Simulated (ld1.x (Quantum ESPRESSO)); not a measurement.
**Building the TM semilocal potential for berkelium (Bk) (PBE, scalar-relativistic).**

The input file (ld1.x (Quantum ESPRESSO) 7.5):

```
&input
   title='Bk', zed=97., rel=1, dft='PBE', iswitch=3,
   config='[Rn] 5f9 6d0 7s2 7p0',
   nld=4, rlderiv=2.25, eminld=-11.0, emaxld=5.0, deld=0.04
 /
 &inputp
   pseudotype=1, tm=.true., lloc=2,
   nlcc=.false.,
   file_pseudopw='Bk.pp', file_wfcaegen='ae.wfc', file_wfcncgen='nc.wfc'
 /
4
6S  1  0   2.00   0.00  1.75  1.75  0.0
6P  2  1   6.00   0.00  2.05  2.05  0.0
5F  4  3   9.00   0.00  1.25  1.25  0.0
5D  3  2  10.00   0.00  1.05  1.05  0.0
 &test
   configts(1)='5d10 5f9 6s2 6p6 6d0 7s2 7p0'
 /
```

Command:

```bash
ld1.x < Bk.in > Bk.out
```

Resulting log (shortened: banner, matrices, multipoles, cross overlaps and the repeated all-electron block are left out):

```
Program LD1 v.7.5
     --------------------------- All-electron run ----------------------------

     Bk
     scalar relativistic calculation

     atomic number is 97.00
     dft =PBE   lsd =0 sic =0 latt =0  beta=0.20 tr2=1.0E-14
     Exchange-correlation= PBE
                           (   1   4   3   4   0   0   0)
     mesh =1295 r(mesh) =  99.51307 a.u. xmin = -7.00 dx = 0.01250
     1 Ry =  13.60569312 eV, c = 137.03599908

     n l     nl                  e(Ry)          e(Ha)          e(eV)
     1 0     1S 1( 2.00)     -9729.1672     -4864.5836   -132372.0630
     2 0     2S 1( 2.00)     -1856.8187      -928.4093    -25263.3051
     2 1     2P 1( 6.00)     -1509.5824      -754.7912    -20538.9146
     3 0     3S 1( 2.00)      -476.6300      -238.3150     -6484.8816
     3 1     3P 1( 6.00)      -381.5429      -190.7715     -5191.1561
     4 0     4S 1( 2.00)      -125.1025       -62.5513     -1702.1063
     4 1     4P 1( 6.00)       -94.1470       -47.0735     -1280.9357
     3 2     3D 1(10.00)      -306.3094      -153.1547     -4167.5518
     5 0     5S 1( 2.00)       -28.3484       -14.1742      -385.6994
     5 1     5P 1( 6.00)       -18.5469        -9.2734      -252.3429
     4 2     4D 1(10.00)       -65.5158       -32.7579      -891.3883
     6 0     6S 1( 2.00)        -4.0024        -2.0012       -54.4557
     5 2     5D 1(10.00)        -8.9213        -4.4607      -121.3809
     4 3     4F 1(14.00)       -36.0135       -18.0068      -489.9888
     6 1     6P 1( 6.00)        -1.7445        -0.8722       -23.7346
     5 3     5F 1( 9.00)        -0.2629        -0.1314        -3.5764
     6 2     6D 1( 0.00)        -0.0659        -0.0329        -0.8965
     7 0     7S 1( 2.00)        -0.2894        -0.1447        -3.9375
     7 1     7P 1( 0.00)        -0.0656        -0.0328        -0.8920

     final scf error:  7.5E-15 reached in  39 iterations

     Etot =  -64154.897339 Ry,  -32077.448670 Ha, -872871.845536 eV

     Ekin =   77495.309625 Ry,   38747.654812 Ha, 1054377.401228 eV
     Encl = -164298.351749 Ry,  -82149.175874 Ha,-2235392.954509 eV
     Eh   =   23688.564630 Ry,   11844.282315 Ha,  322299.340878 eV
     Exc  =   -1040.419845 Ry,    -520.209923 Ha,  -14155.633133 eV

     normalization and overlap integrals

     s(1S/1S) =  1.000000  <r> =   0.0126  <r2> =    0.0002  r(max) =   0.0074
     s(2S/2S) =  1.000000  <r> =   0.0528  <r2> =    0.0033  r(max) =   0.0445
     s(2P/2P) =  1.000000  <r> =   0.0500  <r2> =    0.0031  r(max) =   0.0388
     s(3S/3S) =  1.000000  <r> =   0.1363  <r2> =    0.0213  r(max) =   0.1256
     s(3P/3P) =  1.000000  <r> =   0.1419  <r2> =    0.0234  r(max) =   0.1304
     s(4S/4S) =  1.000000  <r> =   0.2935  <r2> =    0.0972  r(max) =   0.2795
     s(4P/4P) =  1.000000  <r> =   0.3188  <r2> =    0.1153  r(max) =   0.3013
     s(3D/3D) =  1.000000  <r> =   0.1295  <r2> =    0.0196  r(max) =   0.1068
     s(5S/5S) =  1.000000  <r> =   0.6007  <r2> =    0.4032  r(max) =   0.5771
     s(5P/5P) =  1.000000  <r> =   0.6797  <r2> =    0.5184  r(max) =   0.6378
     s(4D/4D) =  1.000000  <r> =   0.3298  <r2> =    0.1250  r(max) =   0.3051
     s(6S/6S) =  1.000000  <r> =   1.3278  <r2> =    1.9721  r(max) =   1.2066
     s(5D/5D) =  1.000000  <r> =   0.7893  <r2> =    0.7074  r(max) =   0.7138
     s(4F/4F) =  1.000000  <r> =   0.3214  <r2> =    0.1203  r(max) =   0.2626
     s(6P/6P) =  1.000000  <r> =   1.6866  <r2> =    3.2171  r(max) =   1.4737
     s(5F/5F) =  1.000000  <r> =   1.2498  <r2> =    1.9943  r(max) =   0.8939
     s(6D/6D) =  1.000000  <r> =   3.8943  <r2> =   19.4503  r(max) =   2.4298
     s(7S/7S) =  1.000000  <r> =   3.9847  <r2> =   18.0944  r(max) =   3.3211
     s(7P/7P) =  1.000000  <r> =   6.4087  <r2> =   47.6464  r(max) =   5.1438

     ------------------------ End of All-electron run ------------------------

     --------------------- Generating NC pseudopotential ---------------------

      Generating local pot.: lloc=2, matching radius rcloc =   1.0500

      Wfc   6S  rcut= 1.734  Using Troullier-Martins method

      Wfc   6P  rcut= 2.065  Using Troullier-Martins method

      Wfc   5F  rcut= 1.253  Using Troullier-Martins method

     ------------------- End of pseudopotential generation -------------------

     Computing logarithmic derivative in   2.24019

       Warning: n=3, l=1 expected 1 nodes, found 0
       Setting wfc to zero for this iteration
       (This warning will only be printed once per wavefunction)

     Computing logarithmic derivative in   2.24019
     Computing the partial wave expansion
     R is outside the sphere for l=    0 j= 0.00
     R is outside the sphere for l=    1 j= 0.00
       no projector for channel:   2
     R is outside the sphere for l=    3 j= 0.00

     ---------------------- Testing the pseudopotential ----------------------

     Bk
     scalar relativistic calculation

     atomic number is 97.00   valence charge is 29.00
     dft =PBE   lsd =0 sic =0 latt =0  beta=0.20 tr2=1.0E-14
     mesh =1295 r(mesh) =  99.51307 xmin = -7.00 dx = 0.01250

     n l     nl             e AE (Ry)        e PS (Ry)    De AE-PS (Ry)
     3 2     5D   1(10.00)       -8.92133       -8.92145        0.00012
     4 3     5F   1( 9.00)       -0.26286       -0.26281       -0.00005
     1 0     6S   1( 2.00)       -4.00242       -4.00243        0.00001
     2 1     6P   1( 6.00)       -1.74446       -1.74447        0.00001
     4 2     6D   1( 0.00)       -0.06589       -0.07049        0.00460
     2 0     7S   1( 2.00)       -0.28940       -0.30916        0.01976  !
     3 1     7P   1( 0.00)       -0.06556       -0.06556        0.00000

     eps = 2.5E-15  iter = 19

     Etot =  -64154.897339 Ry,  -32077.448670 Ha, -872871.845536 eV
     Etotps =  -694.334690 Ry,    -347.167345 Ha,   -9446.904720 eV

     Ekin =     348.541637 Ry,     174.270818 Ha,    4742.150553 eV
     Encl =   -1597.995251 Ry,    -798.997626 Ha,  -21741.833001 eV
     Ehrt =     598.595154 Ry,     299.297577 Ha,    8144.301971 eV
     Ecxc =     -48.775151 Ry,     -24.387576 Ha,    -663.619737 eV
     Epseu=       5.298921 Ry,       2.649461 Ha,      72.095495 eV

     ---------------------- End of pseudopotential test ----------------------
```

Generation and configuration tests took about 3.7 s on one core of a shared server CPU.

Transferability test of the new file with ld1.x, input:

```
&input
   title='Bk', zed=97., rel=1, dft='PBE', iswitch=2,
   config='[Rn] 5f9 6d0 7s2 7p0'
 /
 &test
   file_pseudo='Bk.pp', nconf=8,
   configts(1)='5d10 5f9 6s2 6p6 6d0 7s2 7p0',
   configts(2)='5d10 5f9 6s2 6p6 6d0 7s1 7p0',
   configts(3)='5d10 5f9 6s2 6p6 6d0 7s0 7p0',
   configts(4)='5d10 5f8 6s2 6p6 6d0 7s0 7p0',
   configts(5)='5d10 5f9 6s2 6p6 6d0 7s1 7p1',
   configts(6)='5d10 5f9 6s2 6p6 6d0 7s0 7p2',
   configts(7)='5d10 5f9 6s2 6p6 6d1 7s1 7p0',
   configts(8)='5d10 5f9 6s2 6p6 6d0.5 7s1.5 7p0'
 /
```

```bash
ld1.x < Bk.test.in > Bk.test.out
```

Pseudopotential blocks of its output, shortened (energy terms left out; the distinct warnings before each block abridged to one line each):

```
     Warning: n=3, l=1 expected 1 nodes, found 0
     ---------------------- Testing the pseudopotential ----------------------

     n l     nl             e AE (Ry)        e PS (Ry)    De AE-PS (Ry)
     3 2     5D   1(10.00)       -8.92133       -8.92145        0.00012
     4 3     5F   1( 9.00)       -0.26286       -0.26281       -0.00005
     1 0     6S   1( 2.00)       -4.00242       -4.00243        0.00001
     2 1     6P   1( 6.00)       -1.74446       -1.74447        0.00001
     4 2     6D   1( 0.00)       -0.06589       -0.07049        0.00460
     2 0     7S   1( 2.00)       -0.28940       -0.30916        0.01976  !
     3 1     7P   1( 0.00)       -0.06556       -0.06556        0.00000

     eps = 3.9E-15  iter = 21

     Etot =  -64154.897339 Ry,  -32077.448670 Ha, -872871.845536 eV
     Etotps =  -694.334691 Ry,    -347.167346 Ha,   -9446.904737 eV

     ---------------------- End of pseudopotential test ----------------------

          ---------------------- Testing the pseudopotential ----------------------

     n l     nl             e AE (Ry)        e PS (Ry)    De AE-PS (Ry)
     3 2     5D   1(10.00)       -9.39879       -9.41680        0.01800  !
     4 3     5F   1( 9.00)       -0.74165       -0.75804        0.01639  !
     1 0     6S   1( 2.00)       -4.48505       -4.50130        0.01625  !
     2 1     6P   1( 6.00)       -2.22645       -2.24160        0.01516  !
     4 2     6D   1( 0.00)       -0.48099       -0.49815        0.01716  !
     2 0     7S   1( 1.00)       -0.67954       -0.71441        0.03487  !
     3 1     7P   1( 0.00)       -0.37547       -0.37547        0.00000

     eps = 7.5E-15  iter = 21

     Etot =  -64154.417827 Ry,  -32077.208913 Ha, -872865.321438 eV
     Etotps =  -693.827738 Ry,    -346.913869 Ha,   -9440.007281 eV
     dEtot_ae =       0.479512 Ry
     dEtot_ps =       0.506954 Ry,   Delta E=      -0.027441 Ry

     ---------------------- End of pseudopotential test ----------------------

          ---------------------- Testing the pseudopotential ----------------------

     n l     nl             e AE (Ry)        e PS (Ry)    De AE-PS (Ry)
     3 2     5D   1(10.00)       -9.95129       -9.99326        0.04197  !
     4 3     5F   1( 9.00)       -1.29426       -1.33149        0.03723  !
     1 0     6S   1( 2.00)       -5.04298       -5.07925        0.03627  !
     2 1     6P   1( 6.00)       -2.77996       -2.81287        0.03291  !
     4 2     6D   1( 0.00)       -0.96609       -0.99845        0.03237  !
     2 0     7S   1( 0.00)       -1.11628       -1.17030        0.05402  !
     3 1     7P   1( 0.00)       -0.72619       -0.72619        0.00000

     eps = 5.5E-15  iter = 23

     Etot =  -64153.522672 Ry,  -32076.761336 Ha, -872853.142239 eV
     Etotps =  -692.888041 Ry,    -346.444021 Ha,   -9427.222060 eV
     dEtot_ae =       1.374667 Ry
     dEtot_ps =       1.446650 Ry,   Delta E=      -0.071983 Ry

     ---------------------- End of pseudopotential test ----------------------

          ---------------------- Testing the pseudopotential ----------------------

     n l     nl             e AE (Ry)        e PS (Ry)    De AE-PS (Ry)
     3 2     5D   1(10.00)      -11.07543      -11.11769        0.04226  !
     4 3     5F   1( 8.00)       -2.33735       -2.37465        0.03730  !
     1 0     6S   1( 2.00)       -6.05964       -6.09769        0.03805  !
     2 1     6P   1( 6.00)       -3.71564       -3.75025        0.03462  !
     4 2     6D   1( 0.00)       -1.70854       -1.74976        0.04123  !
     2 0     7S   1( 0.00)       -1.73508       -1.81748        0.08239  !
     3 1     7P   1( 0.00)       -1.23174       -1.23174        0.00000

     eps = 6.2E-15  iter = 25

     Etot =  -64151.714468 Ry,  -32075.857234 Ha, -872828.540367 eV
     Etotps =  -691.045272 Ry,    -345.522636 Ha,   -9402.149908 eV
     dEtot_ae =       3.182871 Ry
     dEtot_ps =       3.289419 Ry,   Delta E=      -0.106548 Ry

     ---------------------- End of pseudopotential test ----------------------

          BEWARE! Errors in PS-KS equations
     Warning: n=2, l=0 expected 1 nodes, found 0
     ---------------------- Testing the pseudopotential ----------------------

     n l     nl             e AE (Ry)        e PS (Ry)    De AE-PS (Ry)
     3 2     5D   1(10.00)       -9.04797       -9.78009        0.73212  !
     4 3     5F   1( 9.00)       -0.39059       -1.11934        0.72875  !
     1 0     6S   1( 2.00)       -4.13336       -4.86673        0.73337  !
     2 1     6P   1( 6.00)       -1.87457       -2.60171        0.72714  !
     4 2     6D   1( 0.00)       -0.15582       -0.16592        0.01010  !
     2 0     7S   1( 1.00)       -0.36725       -0.03033       -0.33692  !
     3 1     7P   1( 1.00)       -0.12190       -0.12190        0.00000

     eps = 9.7E-15  iter = 45

     Etot =  -64154.662884 Ry,  -32077.331442 Ha, -872868.655613 eV
     Etotps =  -693.089781 Ry,    -346.544891 Ha,   -9429.966867 eV
     dEtot_ae =       0.234455 Ry
     dEtot_ps =       1.244910 Ry,   Delta E=      -1.010455 Ry

     ---------------------- End of pseudopotential test ----------------------

          BEWARE! Errors in PS-KS equations
     ---------------------- Testing the pseudopotential ----------------------

     n l     nl             e AE (Ry)        e PS (Ry)    De AE-PS (Ry)
     3 2     5D   1(10.00)       -9.16064       -9.99326        0.83263  !
     4 3     5F   1( 9.00)       -0.50398       -1.33149        0.82751  !
     1 0     6S   1( 2.00)       -4.25010       -5.07925        0.82914  !
     2 1     6P   1( 6.00)       -1.98952       -2.81287        0.82335  !
     4 2     6D   1( 0.00)       -0.23413       -0.22096       -0.01318  !
     2 0     7S   1( 0.00)       -0.43017       -0.46733        0.03716  !
     3 1     7P   1( 2.00)       -0.16613       -0.16613        0.00000

     eps = 9.8E-15  iter = 22

     Etot =  -64154.408428 Ry,  -32077.204214 Ha, -872865.193556 eV
     Etotps =  -693.220290 Ry,    -346.610145 Ha,   -9431.742535 eV
     dEtot_ae =       0.488912 Ry
     dEtot_ps =       1.114401 Ry,   Delta E=      -0.625490 Ry

     ---------------------- End of pseudopotential test ----------------------

          ---------------------- Testing the pseudopotential ----------------------

     n l     nl             e AE (Ry)        e PS (Ry)    De AE-PS (Ry)
     3 2     5D   1(10.00)       -8.90619       -8.91347        0.00728  !
     4 3     5F   1( 9.00)       -0.24623       -0.25191        0.00567  !
     1 0     6S   1( 2.00)       -3.98282       -3.98846        0.00564  !
     2 1     6P   1( 6.00)       -1.72813       -1.73255        0.00442
     4 2     6D   1( 1.00)       -0.06440       -0.07058        0.00618  !
     2 0     7S   1( 1.00)       -0.28869       -0.30972        0.02103  !
     3 1     7P   1( 0.00)       -0.07321       -0.07321        0.00000

     eps = 6.3E-15  iter = 26

     Etot =  -64154.673598 Ry,  -32077.336799 Ha, -872868.801386 eV
     Etotps =  -694.095736 Ry,    -347.047868 Ha,   -9443.653581 eV
     dEtot_ae =       0.223741 Ry
     dEtot_ps =       0.238956 Ry,   Delta E=      -0.015215 Ry

     ---------------------- End of pseudopotential test ----------------------

          ---------------------- Testing the pseudopotential ----------------------

     n l     nl             e AE (Ry)        e PS (Ry)    De AE-PS (Ry)
     3 2     5D   1(10.00)       -8.91162       -8.91576        0.00414
     4 3     5F   1( 9.00)       -0.25239       -0.25564        0.00325
     1 0     6S   1( 2.00)       -3.99038       -3.99366        0.00327
     2 1     6P   1( 6.00)       -1.73414       -1.73678        0.00264
     4 2     6D   1( 0.50)       -0.06385       -0.06950        0.00565  !
     2 0     7S   1( 1.50)       -0.28790       -0.30848        0.02058  !
     3 1     7P   1( 0.00)       -0.06903       -0.06903        0.00000

     eps = 8.4E-15  iter = 24

     Etot =  -64154.785559 Ry,  -32077.392780 Ha, -872870.324691 eV
     Etotps =  -694.215268 Ry,    -347.107634 Ha,   -9445.279895 eV
     dEtot_ae =       0.111780 Ry
     dEtot_ps =       0.119424 Ry,   Delta E=      -0.007644 Ry

     ---------------------- End of pseudopotential test ----------------------
```
